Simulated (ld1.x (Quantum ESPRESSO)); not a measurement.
## Pseudopotential generation for Rb: PAW, PW91, non-relativistic.

ld1.x (Quantum ESPRESSO) 7.5 input, shortened:

```
&input
   title='Rb', zed=37., rel=0, dft='PW91', iswitch=3,
   config='[Kr] 4d-2 5s0.75 5p0.25'
 /
 &inputp
   pseudotype=3, lpaw=.true., tm=.true., lloc=-1, rcloc=2.70,
   nlcc=.true., new_core_ps=.true.,
   which_augfun='PSQ', rmatch_augfun_nc=.true.
 /
6
4S  1  0   2.00   0.00  2.25  2.75  0.0
5S  2  0   0.75   0.00  2.25  2.75  0.0
4P  2  1   6.00   0.00  2.75  3.20  0.0
5P  3  1   0.25   0.00  2.75  3.20  0.0
4D  3  2  -2.00   0.45  2.35  3.20  0.0
4D  3  2  -2.00   3.10  2.35  3.20  0.0
 &test
   configts(1)='4s2 4p6 5s0.75 5p0.25'
 /
```

All-electron outer shells of the reference configuration (PW91, non-relativistic, ld1.x):

```
shell  level (eV)  outermost node (bohr)  outermost maximum (bohr)
   3d     -106.79                      –                      0.39
   4s      -31.25                   0.63                      1.29
   4p      -16.45                   0.65                      1.44
   5s       -2.38                   1.82                      4.43
   5p       -0.95                   2.20                      6.21
```

Results:

```json
{
  "Configuration tests": "test run stopped at test 4 of 6 (negative rho)",
  "Lowest eigenvalue of the overlap operator": "-0.49 (p channel); it is negative, so in a basis up to 400 Ry S is not positive definite and the file is unfit for use",
  "Density cutoff estimated by the generator": "72 Ry"
}
```

The ghost test of this file was not conclusive. Its overlap operator is not positive definite in a basis up to 400 Ry (lowest eigenvalue s -0.04, p -0.49), so the file is unfit for use: the generalised eigenproblem breaks down once the basis is large enough, and its test numbers describe a broken file.

Generation and tests took about 1.4 s on one core of a shared server CPU.
